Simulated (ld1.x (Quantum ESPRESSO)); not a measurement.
**Pa (Z = 91) TM: all-electron and pseudo phase curves**

ld1.x (Quantum ESPRESSO) 7.5 input, shortened:

```
&input
   title='Pa', zed=91., rel=1, dft='PZ', iswitch=3,
   config='[Rn] 5f2 6d1 7s2 7p0'
 /
 &inputp
   pseudotype=2, tm=.true., lloc=-1, rcloc=2.25,
   nlcc=.true., new_core_ps=.true., rcore=0.95
 /
4
6S  1  0   2.00   0.00  1.65  1.65  0.0
6P  2  1   6.00   0.00  1.75  1.75  0.0
6D  3  2   1.00   0.00  4.72  4.72  0.0
5F  4  3   2.00   0.00  1.10  1.10  0.0
 &test
   configts(1)='5f2 6s2 6p6 6d1 7s2 7p0'
 /
```

Occupied shells without a wave of their own: 7s. They enter only through the test configuration that unscreens the potential, and ld1.x also counts them in the model core charge.

The phase is arctan(r·u′/u) with u = r·R(r), unwrapped; energies in Ry, scanned from -5 to 5 Ry. A pole is an energy at which the radial function vanishes at the test radius. The pseudo phase is shifted by a multiple of π to meet the all-electron one at the reference energy, and phase errors are pseudo minus all-electron; the curves can meet again beyond the range given. Levels narrower than the energy grid can be missing from the lists of poles. n/a: not evaluated, since a narrow level or a reset projector energy made the automatic matching unsafe.

For each channel, where are the poles, and over which energies does the pseudopotential scatter like the atom?

```
channel  radius (bohr)  reference energy (Ry)  poles, all-electron      poles, pseudo  unbroken range about the reference energy with phases within 0.05 rad  phase error 1 Ry above the reference energy (rad)
      s           5.12                  -3.37          -0.05, 2.12        -0.04, 2.18                                                             below -0.5                                             +0.000
      p           5.12                  -1.66           0.53, 2.95         0.52, 2.87                                                                    n/a                                                n/a
      d           5.12                  -0.18    -0.08, 1.56, 4.28  -0.08, 1.62, 4.31                                                              below 0.5                                             +0.049
      f           5.12                  -0.18    -0.17, 1.19, 3.25  -0.17, 1.20, 3.35                                                              below 1.9                                             +0.005
```

ld1.x takes every shell without a wave as core, so the model core holds the 7s electrons as well and exchange and correlation see them twice. This cancels in the reference configuration, but the file is broken for other ones, and its errors say nothing about a proper core correction.

Phases in the f channel:

| E (Ry) | all-electron | pseudo |
| --- | --- | --- |
| -5.00 | 1.485 | 1.485 |
| -4.48 | 1.480 | 1.480 |
| -3.96 | 1.475 | 1.475 |
| -3.44 | 1.468 | 1.468 |
| -2.92 | 1.460 | 1.460 |
| -2.40 | 1.449 | 1.449 |
| -1.88 | 1.435 | 1.435 |
| -1.36 | 1.414 | 1.414 |
| -0.84 | 1.379 | 1.379 |
| -0.32 | 1.286 | 1.287 |
| 0.20 | -2.061 | -2.059 |
| 0.72 | -4.333 | -4.326 |
| 1.24 | -4.730 | -4.726 |
| 1.76 | -4.960 | -4.938 |
| 2.28 | -7.393 | -7.262 |
| 2.80 | -7.775 | -7.758 |
| 3.32 | -7.863 | -7.850 |
| 3.84 | -7.939 | -7.917 |
| 4.36 | -8.159 | -8.043 |
| 4.88 | -10.662 | -10.016 |

Time and hardware: the calculation behind this needed 3.3 s of wall time on one thread (processor not recorded).
